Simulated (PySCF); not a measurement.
## What settings do to a single point of Gd(mal)3

The sound run of Gd(mal)3 (singlet in the valence; each metal's 4f electrons, 7 of them, lie in its core potential, out of spins and levels) uses PySCF 2.14.0, RKS PBE0, Gd lcecp-1-SVP with ECP53, O def2-SVP, C def2-SVP, H def2-SVP; non-relativistic Hamiltonian with scalar-relativistic core potentials where named; density fitting; no spin-orbit coupling, grid (50, 194), threshold 1e-8 Eh and 55 cycles, at the relaxed geometry:

```xyz
25

Gd    0.0000    0.0000    0.0000
O     1.8476   -0.6126    1.2506
O     1.8476    0.6126   -1.2506
C     3.0969   -0.5393    1.1033
C     3.0968    0.5393   -1.1033
C     3.7704    0.0000    0.0000
H     3.7195   -0.9425    1.9275
H     3.7195    0.9425   -1.9275
H     4.8610    0.0000    0.0000
O    -0.3932    1.9064    1.2506
O    -1.4544    1.2937   -1.2506
C    -1.0814    2.9516    1.1033
C    -2.0155    2.4123   -1.1033
C    -1.8852    3.2652    0.0000
H    -1.0435    3.6925    1.9275
H    -2.6760    2.7499   -1.9275
H    -2.4305    4.2097    0.0000
O    -1.4543   -1.2937    1.2506
O    -0.3932   -1.9064   -1.2506
C    -2.0154   -2.4123    1.1033
C    -1.0814   -2.9516   -1.1033
C    -1.8852   -3.2653    0.0000
H    -2.6760   -2.7500    1.9275
H    -1.0435   -3.6925   -1.9275
H    -2.4305   -4.2097    0.0000
```

There Gd1 has a Mulliken charge of 1.35 e and the dipole about the centre of mass is 0.00 D. Each run below changes one thing and starts from free metal ions and neutral atoms unless it says otherwise; with 55 cycles, smearing, a level shift and second-order steps follow where DIIS fails, and their cycles count. Energy shifts count from the sound run. On f atoms grids over 110 angular points are at least (60, 302).

```tsv
change	outcome	cycles	energy shift (eV)	largest force component (eV/Å)	charge on Gd1 (e)	dipole about the centre of mass (D)
start from a density of up to 30 smeared cycles (not counted)	converged	6	0.0000	0.01	1.35	0.00
grid (10, 14)	converged	11	-25.16	29.48	1.45	0.09
```

**Question.** One further run converged with energy shift (eV) 11.14, largest force component (eV/Å) 5.77, charge on Gd1 (e) 1.49, dipole about the centre of mass (D) 0.00. Which change was it?
A. all coordinates × 1.12
B. H25 put 0.5 Å from Gd1, limit 80 cycles
C. threshold 0.0001

**Answer.** A.

**Question.** And the other changes listed?

**Answer.** 
| change | outcome | cycles | energy shift (eV) | largest force component (eV/Å) | charge on Gd1 (e) | dipole about the centre of mass (D) |
| --- | --- | --- | --- | --- | --- | --- |
| H25 put 0.5 Å from Gd1, limit 80 cycles | converged | 16 | 132.92 | 532.13 | 2.52 | 6.09 |
| threshold 0.0001 | converged | 6 | 0.0001 | 0.02 | 1.35 | 0.00 |

Unsound on purpose, so not properties of the compound: grid (10, 14); H25 put 0.5 Å from Gd1, limit 80 cycles.

Forces carry noise of the integration grid, about 0.01 to 0.03 eV/Å.

An lcecp potential fixes the number of 4f electrons, so in runs with it no electron can move into or out of that shell.

Cost: 7 timed runs behind this (inputs of 25 atoms) took 22 s to 6.2 min of wall time each (median 30 s), on 8 threads of Arm Neoverse V1. The hosts were shared with other jobs, which can slow a run.
